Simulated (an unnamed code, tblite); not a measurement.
Forces on the cluster GeC₆⁺ at its PBE0-D4/def2-SVP geometry. Charge 1, multiplicity 2.

The xTB rows come from tblite. Another isomer (doublet) lies 1.03 eV lower at PBE0-D4/def2-TZVP; other spin states weren't run for this one.

GFN1-xTB (tblite), largest force 2.03 eV/Å:

```xyz
7
positions Å, forces eV/Å
Ge   -1.921    2.412   -2.471   -0.119    0.150   -0.154
C     0.260   -0.302    0.333   -0.226    0.524   -0.304
C     1.418   -1.054    0.601    1.107   -0.906    0.045
C     1.385   -1.861    1.791   -0.843    1.477   -1.112
C     0.262   -0.994    1.557   -0.216   -0.836    1.139
C    -0.399    0.519   -0.515    0.120   -0.185    0.156
C    -1.007    1.280   -1.297    0.178   -0.223    0.229
```

GFN2-xTB (tblite), largest force 1.81 eV/Å:

```
Ge -0.223 0.280 -0.287
C -0.594 0.957 -0.777
C 1.567 -0.773 -0.457
C -0.561 0.985 -0.740
C -0.786 -0.649 1.490
C 0.329 -0.471 0.427
C 0.268 -0.329 0.344
```

PBE-D4/def2-TZVP (unnamed code), largest force 0.90 eV/Å:

```
Ge -0.103 0.129 -0.133
C -0.438 0.412 -0.554
C 0.852 -0.099 -0.271
C -0.117 -0.057 -0.138
C -0.430 -0.032 0.788
C 0.248 -0.395 0.324
C -0.011 0.043 -0.016
```

Wall times with 7 atoms in the input: PBE-D4/def2-TZVP single point in the unnamed code, 5.5 s on 4 threads, on Arm Neoverse V1. Each time covers all that its run computed. The hosts were shared with other jobs. The unnamed code was a development build.
